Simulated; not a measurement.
Basis sets compared for Mo2(O2CH)4 (C4H4Mo2O8). Total charge 0; singlet. Geometry PBE-D4/def2-SVP. The program on 4 threads of Arm Neoverse V1 on a shared host; times are rough, and most runs start from earlier orbitals.

```xyz
18

Mo    0.709    0.765    0.132
Mo   -0.710   -0.764   -0.132
O     0.192    1.657   -1.689
C    -0.729    1.085   -2.366
H    -1.028    1.530   -3.341
O    -1.322    0.023   -1.972
O    -0.680    1.981    1.118
C    -1.858    1.505    1.263
H    -2.622    2.124    1.782
O    -2.195    0.348    0.836
O     1.322   -0.023    1.971
C     0.730   -1.085    2.365
H     1.031   -1.533    3.338
O    -0.193   -1.656    1.689
O     2.194   -0.347   -0.836
C     1.857   -1.504   -1.262
H     2.622   -2.124   -1.780
O     0.679   -1.980   -1.118
```

In the def2 sets Mo takes a core potential; there is no spin–orbit coupling. The restricted singlet is unstable towards broken spin symmetry in Hartree–Fock (as tested in another run); at PBE-D4/def2-SVP, PBE-D4/def2-TZVP, PBE0-D4/def2-SVP, PBE0-D4/def2-TZVP this wasn't settled.

Binding counts from free atoms (Mo septet, O triplet, C triplet, H doublet) in the same basis, without a counterpoise term.

```csv
level,functions,energy (Eh),HOMO (eV),LUMO (eV),binding per atom (eV),wall time
PBE-D4/def2-SVP,250,-892.1379,-4.89,-2.54,5.47,8.5 s
PBE0-D4/def2-SVP,250,-891.9768,-5.60,-1.78,5.09,15 s
```

(1) Estimate the rows for PBE-D4/def2-TZVP, PBE0-D4/def2-TZVP.

## Answers

(1) 
```
            level  functions  energy (Eh)  HOMO (eV)  LUMO (eV)  binding per atom (eV)  wall time
 PBE-D4/def2-TZVP        476    -893.0426      -4.84      -2.55                   5.34       18 s
PBE0-D4/def2-TZVP        476    -892.8832      -5.49      -1.75                   4.99       40 s
```
